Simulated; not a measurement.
`[CH3][AlH][O]C[SiH3]` and `BOC[SiH3]` differ in one atom or group.

PBE0-D4/def2-TZVP geometries, multiplicity 1. Each molecule was computed in one conformer, which needn't be the lowest.

```tsv
property	`[CH3][AlH][O]C[SiH3]`
LUMO energy (ωB97M-V/def2-TZVPP) / eV	0.96
HOMO energy (ωB97M-V/def2-TZVPP) / eV	-9.83
LUMO energy (PBE/def2-TZVPP) / eV	-1.37
LUMO energy (PBE0/def2-TZVPP) / eV	-0.59
HOMO energy (PBE/def2-TZVPP) / eV	-6.18
LUMO energy (B3LYP/def2-TZVPP) / eV	-0.81
```

Task: Give the same properties after the change, and the shifts. (Best estimate.)

Result: Computed: 
| property | `BOC[SiH3]` | shift |
| --- | --- | --- |
| LUMO energy (ωB97M-V/def2-TZVPP) / eV | 1.37 | 0.41 |
| HOMO energy (ωB97M-V/def2-TZVPP) / eV | -10.82 | -0.99 |
| LUMO energy (PBE/def2-TZVPP) / eV | -1.47 | -0.10 |
| LUMO energy (PBE0/def2-TZVPP) / eV | -0.48 | 0.11 |
| HOMO energy (PBE/def2-TZVPP) / eV | -7.19 | -1.01 |
| LUMO energy (B3LYP/def2-TZVPP) / eV | -0.72 | 0.09 |

With PBE0 the HOMO falls by 1.02 eV and the LUMO rises by 0.11 eV, so the gap widens by about 1.13 eV. PBE moves the HOMO by -1.01 eV and ωB97M-V by -0.99 eV.

B3LYP here is the variant with VWN-RPA as its local correlation; programs differ in this.

Positive LUMOs are unbound, so they and the gaps depend on the basis.

Wall times of runs on species here (11 to 14 atoms): PBE0-D4/def2-TZVPP single point (2 runs), 3.6 to 4.5 s each on 2 to 4 threads; B97M-V/def2-TZVPP single point, 13 s on 2 threads; PBE0-D4/def2-TZVP relaxation (2 runs), 38 to 57 s each on 2 to 4 threads; PBE0-D4/def2-TZVP vibrational analysis, 2.8 min on 2 threads. The processor was Arm Neoverse V1. The hosts were shared, so the times are rough. The program was a development build.
